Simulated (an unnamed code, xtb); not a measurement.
One start, two levels: C3H6F2 (intended: SMILES C[C@@H](F)CF), flat 2D drawing taken as the geometry.

```xyz
11

C      0.1967     0.7118    -0.7644
C     -0.7263     0.1319     0.2003
F     -1.7582     1.0665    -0.2252
C      0.3054    -0.8028     0.6258
F      1.3372    -1.7374     1.0513
H      1.0640     0.0579    -0.5319
H     -0.5903     1.4248    -1.0890
H      0.9013     1.1544    -1.5006
H     -1.4312    -0.3109     0.9368
H      1.1003    -0.4506    -0.0651
H     -0.3990    -1.2454     1.3620
```
Charge 0, spin multiplicity 1.

With GFN2-xTB as run in xtb the first stationary point (minimum) lies 1814.1 kJ/mol below the start; the intended bonds are there, as the stereoisomer C[C@H](F)CF; point group C1.

What does PBE0-D3(BJ)/def2-TZVP, restricted in the unnamed code give from the same start?

A different structure: the first stationary point (very flat minimum (lowest mode 14 cm⁻¹; its symmetry is not resolved)) lies 1145.8 kJ/mol below the start; it ends as a complex of C2H3F + CHF + H2 (closest contact H9···H10 2.6 Å); point group Cs.
Distances (Å): C1–C2 1.317, C1–H7 1.083, C1–H8 1.081, C2–F3 1.341, C2–H9 1.086, C4–F5 1.297, C4–H11 1.124, H6–H10 0.748; angles (°): C2–C1–H7 121.8, C2–C1–H8 119.0, H7–C1–H8 119.3, C1–C2–F3 121.8, C1–C2–H9 126.4, F3–C2–H9 111.8, F5–C4–H11 102.8; closest contact between the pieces: H9···H10 2.57. GFN2-xTB: The run left the plane of its flat start without a push: numerical noise or an electronic solution of lower symmetry broke it.
PBE0-D3(BJ): Another start of this set ends 564.1 kJ/mol lower at this level (the flat drawing with 0.05 Å of noise, which gives the intended bonds, as the stereoisomer C[C@H](F)CF; C1).
PBE0-D3(BJ): The multiplicity was held at 1; other spin states were not compared, and one may lie lower.
PBE0-D3(BJ): Distances between the pieces and their soft modes are only loosely converged. Bonds are judged by distance (1.2 times the sum of covalent radii, 1.32 for bridging hydrogen, 1.5 where pieces are held stiffly; atoms across a flat four-ring of two O, N, S or halogen bridges, and doubly bridged s-block atoms, are not joined).
